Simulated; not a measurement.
Results of a calculation; reference values are marked as such.
Effect of the nuclear size on neutral oganesson, [Rn] 5f14 6d10 7s2 7p6. Code: a radial shooting solver on a logarithmic mesh with Libxc functionals. Model: Dirac Kohn-Sham, LDA (Slater exchange, Perdew-Wang correlation), spin-unpolarised, spherical densities, finite nucleus; Fermi nuclear charge, rms radius 6.14 fm. The rms radius is varied about that value; shifts are against it.

[
 {"rms radius (fm)": "5.3867", "total energy shift (eV)": "-1150", "density at nucleus (e/bohr^3)": "6.981e+07", "1s1/2 shift (meV)": "-396000", "2s1/2 shift (meV)": "-91100", "6s1/2 shift (meV)": "-530", "6p1/2 shift (meV)": "-103", "7s1/2 shift (meV)": "-92.4", "7p1/2 shift (meV)": "-12.3", "7p3/2 shift (meV)": "3.52"},
 {"rms radius (fm)": "5.718", "total energy shift (eV)": "-642", "density at nucleus (e/bohr^3)": "6.549e+07", "1s1/2 shift (meV)": "-220000", "2s1/2 shift (meV)": "-50700", "6s1/2 shift (meV)": "-295", "6p1/2 shift (meV)": "-57.3", "7s1/2 shift (meV)": "-51.3", "7p1/2 shift (meV)": "-6.87", "7p3/2 shift (meV)": "1.96"},
 {"rms radius (fm)": "6.1352", "total energy shift (eV)": "0", "density at nucleus (e/bohr^3)": "6.072e+07", "1s1/2 shift (meV)": "0.000", "2s1/2 shift (meV)": "0.000", "6s1/2 shift (meV)": "0.000", "6p1/2 shift (meV)": "0.000", "7s1/2 shift (meV)": "0.000", "7p1/2 shift (meV)": "0.000", "7p3/2 shift (meV)": "0.000"},
 {"rms radius (fm)": "6.5463", "total energy shift (eV)": "630", "density at nucleus (e/bohr^3)": "5.664e+07", "1s1/2 shift (meV)": "216000", "2s1/2 shift (meV)": "49600", "6s1/2 shift (meV)": "289", "6p1/2 shift (meV)": "56.4", "7s1/2 shift (meV)": "50.2", "7p1/2 shift (meV)": "6.77", "7p3/2 shift (meV)": "-1.93"},
 {"rms radius (fm)": "7.0309", "total energy shift (eV)": "1370", "density at nucleus (e/bohr^3)": "5.246e+07", "1s1/2 shift (meV)": "470000", "2s1/2 shift (meV)": "108000", "6s1/2 shift (meV)": "627", "6p1/2 shift (meV)": "123", "7s1/2 shift (meV)": "109", "7p1/2 shift (meV)": "14.7", "7p3/2 shift (meV)": "-4.20"}
]

Slopes of the eigenvalues against <r^2> in GHz/fm^2, as finite differences over the two radii next to the reference (eigenvalue slopes, not the field-shift constants of lines): 1s1/2 1.04e+07, 2s1/2 2390000, 6s1/2 13900, 6p1/2 2710, 7s1/2 2420, 7p1/2 325, 7p3/2 -92.6.

Cost: 5 timed runs behind this needed 0.29 s of wall time each, on one thread (processor not recorded).
